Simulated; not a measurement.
## The atomisation energy (no zero-point term) down a group: Si to Sn

One atom is swapped for its congeners: C4H12N2Si `CN(C)[Si]N(C)C`; C4H12GeN2 `C[N](C)[Ge][N](C)C`; C4H12N2Sn `C[N](C)[Sn][N](C)C`. All are singlets with charge 0.

Shapes, held fixed at every level: PBE0-D4/def2-TZVP. Flexible molecules stand in one conformer, not always the lowest. Programs: an electronic-structure code. Values in eV.

```
                level  C4H12N2Si  C4H12N2Sn
    PBE-D4/def2-TZVPP      76.20      74.06
 r2SCAN-D4/def2-TZVPP      74.46      72.24
  B3LYP-D4/def2-TZVPP      74.92      72.69
r2SCAN0-D4/def2-TZVPP      73.53      71.17
     CCSD(T)/def2-SVP      70.71      68.47
   CCSD(T)/def2-TZVPP      72.61      70.44
```

(1) Estimate the column for C4H12GeN2 from its neighbours.

## Answers

(1) The mean of the neighbours at CCSD(T)/def2-TZVPP is 71.53 eV, against 71.48 from the run. All rows: PBE-D4/def2-TZVPP 75.04; r2SCAN-D4/def2-TZVPP 73.29; B3LYP-D4/def2-TZVPP 73.66; r2SCAN0-D4/def2-TZVPP 72.26; CCSD(T)/def2-SVP 69.63; CCSD(T)/def2-TZVPP 71.48 eV. At CCSD(T)/def2-TZVPP the atomisation energy falls at every step, from 72.61 to 70.44 eV. Every level shows the same order. For atoms past krypton def2 sets carry core potentials with scalar relativity. Relativity is left out for Ge unless named. Correlated rows may include outer-core shells of Ge, Sn, which these sets cover unevenly. Spin-orbit coupling, which grows down the group, is left out (summed over each molecule's free atoms 0.03, 0.13, 0.32 eV).

Run times: 18 timed runs behind this (inputs of 19 atoms) needed 3.9 to 25 s of wall time each (median 11 s), on one NVIDIA H100 GPU, with 2 threads of AMD EPYC 7R13. Of these: PBE-D4/def2-TZVPP single point (3 runs), 3.9 to 17 s each; CCSD(T)/def2-TZVPP single point (3 runs), 20 to 25 s each. The times give a sense of scale, and aren't a controlled comparison. The hosts and some GPUs were shared with other jobs. The program was a development build.
